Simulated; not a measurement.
All-electron atom: neutral strontium in [Ar] 3d10 4s2 4p5.5 5s2 6s0.5 (fractional occupations, a model configuration). Method: scalar-relativistic Kohn-Sham, PBEsol, spin-unpolarised, spherical densities, point nucleus; computed with a radial shooting solver on a logarithmic mesh with Libxc functionals.

Radial electron density D(r) = 4 pi r^2 rho(r):

```
   r/bohr * D(r) (the largest magnitude, 55.5, reaches the edge; | marks zero)
 0.002146 | *
 0.002955 |   *
 0.004102 |      *
 0.005649 |          *
 0.007842 |                 *
   0.0108 |                          *
  0.01499 |                                    *
  0.02065 |                                           *
  0.02866 |                                              *
  0.03947 |                                          *
  0.05479 |                                      *
  0.07546 |                                           *
   0.1047 |                                                      *
   0.1442 |                                                     *
   0.2002 |                                      *
   0.2758 |                                 *
   0.3828 |                                        *
   0.5272 |                               *
   0.7318 |             *
    1.008 |       *
    1.399 |     *
    1.927 |  *
    2.675 |*
    3.683 |*
    5.113 *
    7.041 *
    9.775 *
    13.46 *
    18.69 *
    25.73 *
```

D(r) has 4 maxima, at r = 0.0275, 0.122, 0.395, 10.4 bohr, and minima at 0.0561, 0.253, 8.46 bohr, inside which lie 2.05, 11.03, 37.58 electrons.

Timing: the run behind this took 0.11 s (wall time) on one thread of Arm Neoverse V2. The host was shared with other jobs, which can slow a run.
